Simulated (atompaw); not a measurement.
**C (Z = 6): PAW (atompaw) pseudisation with PBE, scalar-relativistic reference atom.**

C (Z = 6), PAW, made with atompaw 4.2.0.5 (PBE, scalar-relativistic). Core [He], reference 2s1.75 2p2.25. Waves: 2s (bound): rc 2.30 bohr; 2s channel at 0.25 Ry: rc 2.30 bohr; 2p (bound): rc 2.30 bohr; 2p channel at -0.05 Ry: rc 2.30 bohr; 3d channel at 0.4 Ry: rc 2.30 bohr; 3d channel at 1.6 Ry: rc 2.30 bohr. Local part: troulliermartins scheme with l = 3 at 0 Ry, radius 2.15 bohr. Core correction: smooth core density matched at 1.25 bohr. Augmentation charge: sinc compensation charge, radius 1.95 bohr; PAW radius 2.30 bohr; waves and projectors: custom rrkj gramschmidtortho.

All-electron outer shells of the reference configuration (PBE, scalar-relativistic, ld1.x):

```
shell  level (eV)  outermost node (bohr)  outermost maximum (bohr)
   1s     -273.63                      –                      0.17
   2s      -13.87                   0.38                      1.22
   2p       -5.40                      –                      1.20
```

Problem. Estimate the cutoffs (Ry, on a coarse ladder) from which the occupation-weighted sum of valence levels, in a spherical-Bessel basis at the reference potential, stays within 10 and 1 mRy of its value at 400 Ry.

Solution. 12 Ry and 15 Ry.

Problem. What does a ghost test show?

Solution. No extra level below or beside the all-electron valence levels (s, p, d, f tested).

Problem. Is the overlap operator S = 1 + Σ q|β⟩⟨β| positive definite (Bessel basis up to 400 Ry)?

Solution. Yes: its lowest eigenvalue is 0.23 (s channel).

Problem. Which valence shell sets the plane-wave cutoff?

Solution. 2p: its level needs 15 Ry to come within 1 mRy, against 8 Ry for 2s.

Cost: the atompaw run behind this took 2.7 s on one thread (processor not recorded).
